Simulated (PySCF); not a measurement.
PySCF input (PW6B95/def2-TZVPD):

```python
from pyscf import gto, scf, dft

mol = gto.M(
    atom='''
    O    -0.00000000   -0.00000000   -1.13481261
    C     0.00000000    0.00000000    0.04054995
    N     0.00000000    0.00000000    1.26217160
    ''',
    basis='def2-tzvpd',
    charge=0,
    spin=1,
    symmetry='C2v',
    verbose=4,
)

mf = dft.UKS(mol, xc='pw6b95').density_fit(auxbasis='def2-universal-jkfit')
mf.grids.level = 3
mf.conv_tol = 1e-9
mf.max_cycle = 100
mf.max_memory = 1500
mf.kernel()
if not mf.converged:
    mf = mf.newton()
    mf.kernel(mf.make_rdm1())
mf.analyze()
```

Output:

```
PySCF version 2.14.0

[INPUT] verbose = 4
[INPUT] num. atoms = 3
[INPUT] num. electrons = 21
[INPUT] charge = 0
[INPUT] spin (= nelec alpha-beta = 2S) = 1
[INPUT] symmetry C2v subgroup None
[INPUT] Mole.unit = angstrom
[INPUT] Symbol           X                Y                Z      unit          X                Y                Z       unit  Magmom
[INPUT]  1 O      0.000000000000   0.000000000000  -1.134812610000 AA    0.000000000000   0.000000000000  -2.144485035603 Bohr   0.0
[INPUT]  2 C      0.000000000000   0.000000000000   0.040549950000 AA    0.000000000000   0.000000000000   0.076628299865 Bohr   0.0
[INPUT]  3 N      0.000000000000   0.000000000000   1.262171600000 AA    0.000000000000   0.000000000000   2.385158646204 Bohr   0.0

nuclear repulsion = 52.1671801754294
point group symmetry = Coov, use subgroup C2v
symmetry origin: [0.00000000e+00 0.00000000e+00 1.79973928e-09]
symmetry axis x: [1. 0. 0.]
symmetry axis y: [0. 1. 0.]
symmetry axis z: [0. 0. 1.]
num. orbitals of irrep A1 = 52
num. orbitals of irrep A2 = 12
num. orbitals of irrep B1 = 25
num. orbitals of irrep B2 = 25
number of shells = 40
number of NR pGTOs = 159
number of NR cGTOs = 114
basis = def2-tzvpd
ecp = {}

******** <class 'pyscf.df.df_jk.DFSymAdaptedUKS'> ********
method = DFSymAdaptedUKS
initial guess = minao
damping factor = 0
level_shift factor = 0
DIIS = <class 'pyscf.scf.diis.CDIIS'>
diis_start_cycle = 1
diis_space = 8
diis_damp = 0
SCF conv_tol = 1e-09
SCF conv_tol_grad = None
SCF max_cycles = 100
direct_scf = False
number electrons alpha = 11  beta = 10
XC library pyscf.dft.libxc version 7.1.2
    S. Lehtola, C. Steigemann, M. J. T. Oliveira, and M. A. L. Marques,  SoftwareX 7, 1–5 (2018)
XC functionals = pw6b95
    Y. Zhao and D. G. Truhlar,  J. Phys. Chem. A 109, 5656 (2005)
radial grids:
    Treutler-Ahlrichs [JCP 102, 346 (1995); DOI:10.1063/1.469408] (M4) radial grids

becke partition: Becke, JCP 88, 2547 (1988); DOI:10.1063/1.454033
pruning grids: <function nwchem_prune>
grids dens level: 3
symmetrized grids: C2v
atomic radii adjust function: <function treutler_atomic_radii_adjust>
small_rho_cutoff = 0
Freeze 0 electrons in irreps []
    21 free electrons in irreps A1 A2 B1 B2
Set gradient conv threshold to 3.16228e-05
[...]
beta  HOMO (B1) = -0.338863596966351  LUMO (B2) = -0.218712273822906
  HOMO = -0.338863596966  LUMO = -0.218712273823  gap/eV = 3.26948
Extra cycle  E= -168.269752149298  delta_E= -1.08e-11  |g|= 6.57e-06  |ddm|= 9.07e-06
converged SCF energy = -168.269752149298  <S^2> = 0.7635945  2S+1 = 2.0135486
**** SCF Summaries ****
Total Energy =                        -168.269752149298483
Nuclear Repulsion Energy =              52.167180175429394
One-electron Energy =                 -331.198104693267112
Two-electron Energy =                  110.761172368539235
Two-electron Coulomb Energy =          131.794608542635245
DFT Exchange-Correlation Energy =      -21.033436174096018
HOMO-LUMO gap [eV] =                     3.269484034870042
Wave-function symmetry = B2
alpha occupancy for each irrep:     A1   A2   B1   B2
                                     7    0    2    2
beta  occupancy for each irrep:     A1   A2   B1   B2
                                     7    0    2    1
**** MO energy ****
alpha MO #1 (A1 #1), energy= -19.4149286457838 occ= 1
alpha MO #2 (A1 #2), energy= -14.5439784890182 occ= 1
alpha MO #3 (A1 #3), energy= -10.4533615061192 occ= 1
alpha MO #4 (A1 #4), energy= -1.19915371494957 occ= 1
alpha MO #5 (A1 #5), energy= -0.998315012184275 occ= 1
alpha MO #6 (A1 #6), energy= -0.597316191227097 occ= 1
alpha MO #7 (B2 #1), energy= -0.547469537040915 occ= 1
alpha MO #8 (B1 #1), energy= -0.525522503288063 occ= 1
alpha MO #9 (A1 #7), energy= -0.466463683707804 occ= 1
alpha MO #10 (B2 #2), energy= -0.392370005702686 occ= 1
alpha MO #11 (B1 #2), energy= -0.356111860024735 occ= 1
alpha MO #12 (A1 #8), energy= -0.00504637998891155 occ= 0
alpha MO #13 (B2 #3), energy= 0.022545155133545 occ= 0
alpha MO #14 (B1 #3), energy= 0.0421903941348892 occ= 0
alpha MO #15 (B2 #4), energy= 0.0644190480653225 occ= 0
alpha MO #16 (B1 #4), energy= 0.0671492386674776 occ= 0
alpha MO #17 (A1 #9), energy= 0.0690317278256849 occ= 0
alpha MO #18 (A1 #10), energy= 0.114099883266505 occ= 0
alpha MO #19 (A1 #11), energy= 0.139112601084577 occ= 0
alpha MO #20 (A2 #1), energy= 0.17890952527158 occ= 0
alpha MO #21 (A1 #12), energy= 0.179000156402541 occ= 0
alpha MO #22 (B2 #5), energy= 0.182906067911971 occ= 0
alpha MO #23 (B1 #5), energy= 0.189047217588947 occ= 0
alpha MO #24 (A1 #13), energy= 0.23462466488586 occ= 0
alpha MO #25 (A1 #14), energy= 0.297985901840278 occ= 0
alpha MO #26 (B2 #6), energy= 0.313873577864519 occ= 0
alpha MO #27 (B1 #6), energy= 0.318496552722134 occ= 0
alpha MO #28 (A1 #15), energy= 0.337218501315299 occ= 0
alpha MO #29 (A2 #2), energy= 0.373999620248468 occ= 0
alpha MO #30 (A1 #16), energy= 0.374226061542199 occ= 0
alpha MO #31 (B2 #7), energy= 0.42269324279668 occ= 0
alpha MO #32 (B1 #7), energy= 0.429455401983527 occ= 0
alpha MO #33 (A1 #17), energy= 0.449211037016674 occ= 0
alpha MO #34 (A1 #18), energy= 0.495736513632525 occ= 0
alpha MO #35 (B2 #8), energy= 0.509113706583233 occ= 0
alpha MO #36 (A2 #3), energy= 0.510689387712842 occ= 0
alpha MO #37 (A1 #19), energy= 0.510830452406909 occ= 0
alpha MO #38 (B1 #8), energy= 0.514414006547234 occ= 0
alpha MO #39 (A1 #20), energy= 0.638802346447378 occ= 0
alpha MO #40 (A1 #21), energy= 0.665549279605443 occ= 0
alpha MO #41 (B2 #9), energy= 0.674347382407236 occ= 0
alpha MO #42 (B1 #9), energy= 0.689026500676764 occ= 0
alpha MO #43 (A1 #22), energy= 0.800606231704068 occ= 0
alpha MO #44 (A1 #23), energy= 0.809284146084364 occ= 0
alpha MO #45 (A2 #4), energy= 0.809287989543233 occ= 0
alpha MO #46 (A1 #24), energy= 0.817902455674822 occ= 0
alpha MO #47 (B2 #10), energy= 0.857971287603067 occ= 0
alpha MO #48 (B1 #10), energy= 0.867312265783572 occ= 0
alpha MO #49 (A1 #25), energy= 0.961030898139395 occ= 0
alpha MO #50 (B2 #11), energy= 1.07570871459794 occ= 0
alpha MO #51 (B1 #11), energy= 1.09367017253076 occ= 0
alpha MO #52 (A1 #26), energy= 1.11219462352259 occ= 0
alpha MO #53 (A2 #5), energy= 1.3041159127827 occ= 0
alpha MO #54 (A1 #27), energy= 1.3043403946868 occ= 0
alpha MO #55 (B2 #12), energy= 1.57144707785488 occ= 0
alpha MO #56 (B1 #12), energy= 1.57897458917445 occ= 0
alpha MO #57 (A1 #28), energy= 1.58665484727738 occ= 0
alpha MO #58 (B2 #13), energy= 1.61064106745459 occ= 0
alpha MO #59 (B1 #13), energy= 1.62961829215287 occ= 0
alpha MO #60 (A1 #29), energy= 1.72223870596141 occ= 0
alpha MO #61 (A2 #6), energy= 1.7222768351089 occ= 0
alpha MO #62 (A1 #30), energy= 1.75166459667915 occ= 0
alpha MO #63 (A1 #31), energy= 1.85708977017542 occ= 0
alpha MO #64 (A1 #32), energy= 2.14128020774256 occ= 0
alpha MO #65 (B2 #14), energy= 2.15308810877711 occ= 0
alpha MO #66 (B1 #14), energy= 2.1725413796937 occ= 0
alpha MO #67 (A1 #33), energy= 2.37846363181569 occ= 0
alpha MO #68 (A1 #34), energy= 2.46865202002517 occ= 0
alpha MO #69 (B2 #15), energy= 2.47805334841104 occ= 0
alpha MO #70 (B1 #15), energy= 2.50376354081492 occ= 0
alpha MO #71 (B2 #16), energy= 2.56687352969176 occ= 0
alpha MO #72 (B1 #16), energy= 2.56688194856719 occ= 0
alpha MO #73 (A2 #7), energy= 2.79833498380871 occ= 0
alpha MO #74 (A1 #35), energy= 2.79840303454465 occ= 0
alpha MO #75 (B2 #17), energy= 2.86108847644527 occ= 0
alpha MO #76 (B1 #17), energy= 2.87705952700519 occ= 0
alpha MO #77 (A2 #8), energy= 2.97137013149346 occ= 0
alpha MO #78 (A1 #36), energy= 2.97139242181918 occ= 0
alpha MO #79 (B2 #18), energy= 3.07274736427217 occ= 0
alpha MO #80 (B1 #18), energy= 3.09389150954298 occ= 0
alpha MO #81 (A1 #37), energy= 3.20553629410826 occ= 0
alpha MO #82 (A1 #38), energy= 3.37954352761876 occ= 0
alpha MO #83 (A1 #39), energy= 3.50260922448778 occ= 0
alpha MO #84 (B2 #19), energy= 3.58532339710422 occ= 0
alpha MO #85 (B1 #19), energy= 3.6014756067933 occ= 0
alpha MO #86 (B2 #20), energy= 3.86901878236401 occ= 0
alpha MO #87 (B1 #20), energy= 3.86902824478695 occ= 0
alpha MO #88 (A1 #40), energy= 4.2939141987337 occ= 0
alpha MO #89 (A2 #9), energy= 4.29498499965175 occ= 0
alpha MO #90 (A1 #41), energy= 4.42523583124661 occ= 0
alpha MO #91 (A1 #42), energy= 4.60627626259807 occ= 0
alpha MO #92 (A2 #10), energy= 4.60725161464513 occ= 0
alpha MO #93 (A1 #43), energy= 4.65920597296178 occ= 0
alpha MO #94 (B2 #21), energy= 4.93303238274427 occ= 0
alpha MO #95 (B1 #21), energy= 4.96107972581007 occ= 0
alpha MO #96 (B2 #22), energy= 5.06162259910273 occ= 0
alpha MO #97 (B1 #22), energy= 5.06163358450961 occ= 0
alpha MO #98 (B2 #23), energy= 5.29719193958138 occ= 0
alpha MO #99 (B1 #23), energy= 5.32189492093003 occ= 0
alpha MO #100 (A1 #44), energy= 5.48185136700263 occ= 0
alpha MO #101 (A2 #11), energy= 5.55846407604279 occ= 0
alpha MO #102 (A1 #45), energy= 5.55935021588489 occ= 0
[...]
```

It need not be the lowest isomer of its formula.
